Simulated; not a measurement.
Reactions of `O[SiH](F)[O][GeH3]`.

Program: an electronic-structure code. Geometries: PBE0-D4/def2-TZVP. ΔE: electronic, gas phase. CCSD(T)/CBS is the MP2 limit (def2-TZVPP, def2-QZVPP) plus CCSD(T) − MP2 in def2-TZVPP, frozen cores. This one scheme is used for every species. DFT in def2-TZVPP. For Ge outer-core shells are correlated without core-valence functions, which leaves a few kJ/mol of doubt a bond. Scalar relativity is left out up to krypton. One conformer a species, not always the lowest.

| reaction | PBE0-D4 (kcal/mol) | r2SCAN-D4 (kcal/mol) | CCSD(T)/CBS(def2) (kcal/mol) |
| --- | --- | --- | --- |
| `O[SiH](F)[O][GeH3]` + `C1[SiH2]S1` → `[GeH3][SiH]1CS1` + `O[SiH](O)F` | 0.6 | 2.5 | 3.4 |
| `O[SiH](F)[O][GeH3]` + `C[SiH](O)O` → `C[Si@H](O)O[Si@@H](O)F` + `[OH][GeH3]` | -1.2 | -1.2 | -0.7 |
| `O[SiH](F)[O][GeH3]` + `B[SiH2][SiH3]` → `O[SiH](F)[SiH2][SiH3]` + `B[O][GeH3]` | -5.3 | -3.6 | -2.7 |
| `O[SiH](F)[O][GeH3]` + `O[SiH](O)O` → `O[SiH](O)O[SiH](O)F` + `[OH][GeH3]` | 0.0 | -0.1 | 0.3 |
| `O[SiH](F)[O][GeH3]` + `OC(O)O` → `OC(O)[O][GeH3]` + `O[SiH](O)F` | 3.1 | 2.6 | 3.0 |
| `O[SiH](F)[O][GeH3]` + `N[SiH3]` → `O[SiH](F)N[SiH3]` + `[OH][GeH3]` | 12.7 | 13.5 | 13.6 |
| `O[SiH](F)[O][GeH3]` + `CNBF` → `C[N]([GeH3])BF` + `O[SiH](O)F` | 9.2 | 9.7 | 8.6 |
| `O[SiH](F)[O][GeH3]` + `CBO` → `CBO[SiH](O)F` + `[OH][GeH3]` | 6.7 | 6.7 | 6.7 |
| `O[SiH](F)[O][GeH3]` + CH₃OH → `C[O][GeH3]` + `O[SiH](O)F` | 4.1 | 3.6 | 4.3 |
| `O[SiH](F)[O][GeH3]` + `CN[SiH2]F` → `C[N]([GeH3])[SiH2]F` + `O[SiH](O)F` | 7.4 | 8.1 | 7.0 |

Largest T1 diagnostic: 0.014, for `B[SiH2][SiH3]`.

Wall-clock times of runs on species here (6 to 14 atoms): PBE0-D4/def2-TZVPP single point (24 runs), 0.4 to 14 s each on 2 to 4 threads, plus one NVIDIA H100 GPU for 3 of the runs; PBE0-D4/def2-TZVP vibrational analysis (18 runs), 11 s to 3.2 min each on 2 to 4 threads, plus one NVIDIA H100 GPU for one of the runs. They ran on various AMD EPYC, Arm Neoverse and Intel Xeon processors (where recorded). Some hosts and some GPUs were shared, so the times are rough. The program was a development build.
